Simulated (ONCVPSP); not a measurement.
# How hard is this cerium (Ce) ONCV potential?

| Item | Value |
| --- | --- |
| Element | cerium |
| Generator | ONCVPSP 4.0.1 |
| Type | optimised norm-conserving Vanderbilt (ONCV) |
| Functional | LDA (Perdew-Zunger) |
| Relativity | scalar-relativistic |
| Frozen core | [Kr] 4d10 |
| Valence charge | 12 |
| Reference configuration | 4f1 5s2 5p6 (charge +3) |
| Partial waves | 5s: rc 2.00 bohr, ncon 4, nbas 9, qcut 5.4 1/bohr, 3 projectors, debl 2.3 Ha; 5p: rc 2.15 bohr, ncon 4, nbas 7, qcut 7.5 1/bohr, 2 projectors, debl 2.3 Ha; d scattering state at 0.07 Ha: rc 2.30 bohr, ncon 3, nbas 6, qcut 4.2 1/bohr, 2 projectors, debl 3.5 Ha; 4f: rc 1.35 bohr, ncon 4, nbas 8, qcut 13.5 1/bohr, 2 projectors, debl 3.1 Ha |
| Local potential | polynomial inside 0.95 bohr (lpopt 5, dvloc0 3 Ha) |
| Core correction | Teter function fitted to the true core (icmod 2), fcfact 0.7 |

In the s channel the program set the typed energies aside and used -2.348, 0.250, 2.550 Ha. In the d channel the program set the typed energies aside and used 0.050, 3.550 Ha.

Problem. For each optimised wave give the share of its norm inside rc, the residual kinetic energy above qcut (Ha) and the cutoffs (Ha) for errors of 10, 1, 0.1 and 0.01 mHa per electron.

Solution.

```tsv
wave	norm inside rc	residual KE	10 mHa	1 mHa	0.1 mHa	0.01 mHa
5s	0.854	3.3e-05	8.9	11.4	13.7	34.4
s projector 2	0.051	4.8e-05	8.2	11.3	13.9	28.2
s projector 3	0.060	1.6e-04	10.3	12.7	15.7	35.4
5p	0.796	6.1e-08	10.9	15.4	18.9	21.8
p projector 2	0.065	4.2e-08	9.9	15.5	19.4	22.4
d projector 1	0.078	1.9e-05	4.7	6.4	7.9	9.7
d projector 2	0.093	3.3e-03	8.4	9.9	14.3	35.2
4f	0.762	1.1e-06	62.3	71.9	79.3	85.3
f projector 2	0.054	4.5e-06	60.0	72.1	81.0	88.5
```

The occupied waves need 72 Ha and 79 Ha for 1 and 0.1 mHa. Note: ghosts flagged at negative energy: s at -192.2 eV, p at -9.6 eV; GHOST(+) flagged for d at 166.3 eV. A true bound ghost makes a file unfit for plane-wave use.

Run time: the ONCVPSP run behind this needed 4.3 s of wall time on one thread (processor not recorded).
